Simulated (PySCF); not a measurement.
## Computed properties of CH6GeS3, SMILES [CH3][Ge]([SH])([SH])[SH]

Ge(Me)(SH)3 (CH6GeS3), SMILES [SH][Ge]([SH])([SH])[CH3]. The structure is a stationary point at B3LYP-D3(BJ)/def2-SVP. The values are those of a single conformer. All values are computed for the isolated molecule unless a solvent is named; none is compared with measurement here.

**Structure.** All 27 harmonic modes at B3LYP-D3(BJ)/def2-SVP (PySCF) are real, so it is a minimum. With heavy atoms numbered as in [CH3:1][Ge:2]([SH:3])([SH:4])[SH:5], the shortest bond between them is C1–Ge2 at 1.953 Å and the longest Ge2–S5 at 2.250 Å.

**Vibrations.** The strongest infrared lines (harmonic, unscaled, degenerate partners summed) lie at 402 cm⁻¹ (52 km/mol, S 60 %, Ge 37 %), 395 cm⁻¹ (46 km/mol, S 60 %, Ge 37 %), 829 cm⁻¹ (40 km/mol, H 81 %, C 17 %). The softest mode is at 83 cm⁻¹ and the zero-point energy is 40.6 kcal/mol.

**Electronic structure.** HF/def2-TZVP (PySCF) places the frontier levels at -10.14 and 2.68 eV, a gap of 12.82 eV, and gives a dipole moment of 0.92 D and a mean polarisability of 95.5 bohr³. PBE/def2-TZVP (PySCF) at the same geometry gives -6.12 and -1.88 eV, so its gap is 8.58 eV narrower. An orbital gap is neither the optical nor the fundamental gap.

**Excitations.** TDDFT-B3LYP/def2-SVPD (PySCF) has S1 at 4.77 eV (260 nm, f = 0.016, weak); the most intense of the 10 singlets computed lies at 5.82 eV (f = 0.06). T1 (TDA) is at 4.39 eV. TDDFT-PBE/def2-SVPD (PySCF) puts S1 at 4.36 eV. No vertical singlet excitation falls in the visible range (under 3.1 eV).

**NMR.** GIAO shifts at B3LYP/pcSseg-1 (PySCF) (non-relativistic, atoms alike by connectivity averaged): ¹³C at 14.8 ppm against TMS; ¹H at 1.3 ppm against TMS.
